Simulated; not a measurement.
Ge(CF3)2Cl2 (GeC2Cl2F6): single points at one geometry.

```yaml
crystal:
  periodic: [false, false, false]
  atoms:
    - {symbol: Ge, position_ang: [-0.608157, 0.023280, -0.432260]}
    - {symbol: C, position_ang: [-0.647629, 0.045652, 1.565941]}
    - {symbol: F, position_ang: [-1.896598, 0.151898, 2.029358]}
    - {symbol: F, position_ang: [0.065794, 1.083391, 2.028431]}
    - {symbol: F, position_ang: [-0.109738, -1.082042, 2.052850]}
    - {symbol: C, position_ang: [1.262830, -0.068608, -1.128788]}
    - {symbol: F, position_ang: [1.886227, -1.146745, -0.629894]}
    - {symbol: F, position_ang: [1.950401, 1.020920, -0.757690]}
    - {symbol: F, position_ang: [1.285334, -0.147653, -2.462478]}
    - {symbol: Cl, position_ang: [-1.515513, 1.817280, -1.151586]}
    - {symbol: Cl, position_ang: [-1.672950, -1.697374, -1.113873]}
basis:
  gaussian: {orbitals: def2-TZVP, initial_orbitals: start.molden}
hamiltonian: {xc: r2scan, dispersion: d4}
scf: {omitted_lower_state_checks: [starts]}
output: {orbitals: {seedname: orbitals}}
```

The file start.molden holds the orbitals of an earlier run on this structure, at another level or in another basis.

```sh
$ dft run in.yaml --threads 4 --pin off --events-out ev --progress --plain --max-ram 6963MiB
```

Output, abridged:

```
Functional definition: r2SCAN
2166 factors; their error is unknown
mean field evaluation 1: about -99940.6793 eV, gradient 1.2e1 eV
mean field evaluation 2: about -99940.7677 eV, gradient 1.4e-1 eV
mean field evaluation 4: about -99940.7437 eV, gradient 5.1e-4 eV
mean field -99940.74373836 eV, -3672.7545901156 hartree, gradient 9.9e-6 eV, S^2 0.000000; 0 other end points of the search recorded, 0 dependent functions left out
reference -99940.74374726 eV, -3672.7545904428 hartree; 66, 66 occupied and 304, 304 virtual orbitals, 2166 factors
Total energy: -99940.84988765 eV, -3672.7584910302 hartree
Checks for a lower state left out: starts
```

It took 15 s on 4 threads of Arm Neoverse V2 on a shared host, peak host memory 0.85 GiB.

As the first input, with `hamiltonian: {xc: pbe, dispersion: d4}`, `output: {forces: true, orbitals: {seedname: orbitals}}` (abridged; 8 s):

```
Functional definition: PBE
mean field -99913.87207460 eV, -3671.7670746867 hartree, gradient 1.6e-5 eV, S^2 0.000000
Total energy: -99914.27535841 eV, -3671.7818950933 hartree
Atom 0 force    -0.403825     0.014964    -0.283711 eV/Å
Atom 1 force    -0.004445    -0.004988    -0.206189 eV/Å
Atom 2 force    -0.609756     0.053440     0.261107 eV/Å
Atom 3 force     0.341323     0.507520     0.263129 eV/Å
Atom 4 force     0.257374    -0.546596     0.272034 eV/Å
Atom 5 force    -0.191663     0.010744     0.065115 eV/Å
Atom 6 force     0.336719    -0.532081     0.225845 eV/Å
Atom 7 force     0.367910     0.534241     0.169446 eV/Å
Atom 8 force     0.041137    -0.041458    -0.670836 eV/Å
Atom 9 force    -0.062180     0.114968    -0.049204 eV/Å
Atom 10 force    -0.072593    -0.110756    -0.046735 eV/Å
Dipole moment:    -0.013791     0.000963    -0.009968 e Å
Checks for a lower state left out: starts
```

The first input with `hamiltonian: {xc: {name: wB97M-V}}` (abridged; 35 s):

```
Functional definition: wB97M-V
mean field -99941.79808038 eV, -3672.7933364703 hartree, gradient 1.1e-5 eV, S^2 0.000000
Total energy: -99941.79812028 eV, -3672.7933379364 hartree
Checks for a lower state left out: starts
```

As the first input, with `gaussian: {orbitals: def2-SVP, initial_orbitals: start.molden}`, `correlation: {method: mp2}` and without the key `hamiltonian` (abridged; 4.4 s):

```
Functional definition: HF
mean field -99749.36471014 eV, -3665.7215405497 hartree, gradient 1.4e-6 eV, S^2 0.000000
27 core orbitals not correlated: weight in the atoms' cores, before any rotation towards them, 1.000 or more for the frozen orbitals, at most 0.000 for the correlated occupied ones
second order -49.99931254 eV of doubles, -0.00000000 eV of singles
Total energy: -99799.36402268 eV, -3667.5589813948 hartree
Checks for a lower state left out: starts
```

First input, but with `hamiltonian: {xc: {name: r2SCAN0}, dispersion: d4}` (abridged; 24 s):

```
Functional definition: r2SCAN0
mean field -99937.40069068 eV, -3672.6317353795 hartree, gradient 1.1e-5 eV, S^2 0.000000
Total energy: -99937.52678485 eV, -3672.6363692544 hartree
Checks for a lower state left out: starts
```

The first input with `hamiltonian: {xc: pbe0, dispersion: d4}` (abridged; 17 s):

```
Functional definition: PBE0
mean field -99917.04993089 eV, -3671.8838587514 hartree, gradient 2.3e-5 eV, S^2 0.000000
Total energy: -99917.39972193 eV, -3671.8967133351 hartree
Checks for a lower state left out: starts
```

As the first input, with `gaussian: {orbitals: def2-SVP, initial_orbitals: start.molden}`, `hamiltonian: {xc: pbe, dispersion: d4}` (abridged; 2.9 s):

```
Functional definition: PBE
mean field -99875.83873180 eV, -3670.3693751187 hartree, gradient 4.8e-5 eV, S^2 0.000000
Total energy: -99876.24200483 eV, -3670.3841951292 hartree
Checks for a lower state left out: starts
```

Geometry: r2SCAN-D4/def2-SVP.

Correlated methods freeze 27 core orbitals; core or outer-core shells of Ge are correlated, in sets that lack core-valence functions.
